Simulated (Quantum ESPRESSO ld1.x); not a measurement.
Results of a calculation; reference values are marked as such.
Species: Ac3+. Configuration: [Hg] 6p5 5f1 (not the ground configuration). Code: ld1.x of Quantum ESPRESSO 7.5. Model: Dirac Kohn-Sham, relativistic LDA (MacDonald-Vosko exchange, VWN5 correlation), spin-unpolarised, spherical densities, point nucleus; open shells are shared between the two j in proportion to 2j + 1.

Unscreened Slater integrals over Kohn-Sham orbitals (cm^-1). Large and small components are both included. Empty in this configuration: 6f5/2, 6f7/2, 7p1/2, 7p3/2.

F0(6f7/2,6f7/2): 36433
F2(6f7/2,6f7/2): 19078
F4(6f7/2,6f7/2): 12907
F6(6f7/2,6f7/2): 9650.3
F0(6f7/2,6f5/2): 36614
F2(6f7/2,6f5/2): 19190
F4(6f7/2,6f5/2): 12978
G2(6f7/2,6f5/2): 19182
G4(6f7/2,6f5/2): 12975
G6(6f7/2,6f5/2): 9699.1
F0(6f7/2,7p3/2): 40133
F2(6f7/2,7p3/2): 20459
G2(6f7/2,7p3/2): 18872
G4(6f7/2,7p3/2): 13027
F0(6f7/2,7p1/2): 41281
G4(6f7/2,7p1/2): 11963
F0(6f7/2,5f7/2): 47928
F2(6f7/2,5f7/2): 10670
F4(6f7/2,5f7/2): 5020.5
F6(6f7/2,5f7/2): 3235.7
G0(6f7/2,5f7/2): 3974.7
G2(6f7/2,5f7/2): 4417.1
G4(6f7/2,5f7/2): 3375.0
G6(6f7/2,5f7/2): 2613.8
F0(6f5/2,6f5/2): 36800
F2(6f5/2,6f5/2): 19310
F4(6f5/2,6f5/2): 13058
F0(6f5/2,7p3/2): 40396
F2(6f5/2,7p3/2): 20728
G2(6f5/2,7p3/2): 19224
G4(6f5/2,7p3/2): 13281
F0(6f5/2,7p1/2): 41577
G2(6f5/2,7p1/2): 17913
F0(6f5/2,5f7/2): 48257
F2(6f5/2,5f7/2): 10765
F4(6f5/2,5f7/2): 5042.1
G2(6f5/2,5f7/2): 4351.8
G4(6f5/2,5f7/2): 3342.0
G6(6f5/2,5f7/2): 2592.2
F0(7p3/2,7p3/2): 45648
F2(7p3/2,7p3/2): 25069
F0(7p3/2,7p1/2): 47519
G2(7p3/2,7p1/2): 24977
F0(7p3/2,5f7/2): 57254
F2(7p3/2,5f7/2): 15566
G2(7p3/2,5f7/2): 4808.8
G4(7p3/2,5f7/2): 4399.1
F0(7p1/2,7p1/2): 49798
F0(7p1/2,5f7/2): 61631
G4(7p1/2,5f7/2): 5427.0
F0(5f7/2,5f7/2): 114560
F2(5f7/2,5f7/2): 55665
F4(5f7/2,5f7/2): 35634
F6(5f7/2,5f7/2): 25878

Time and hardware: the run behind this took 1.9 s on one thread (processor not recorded).
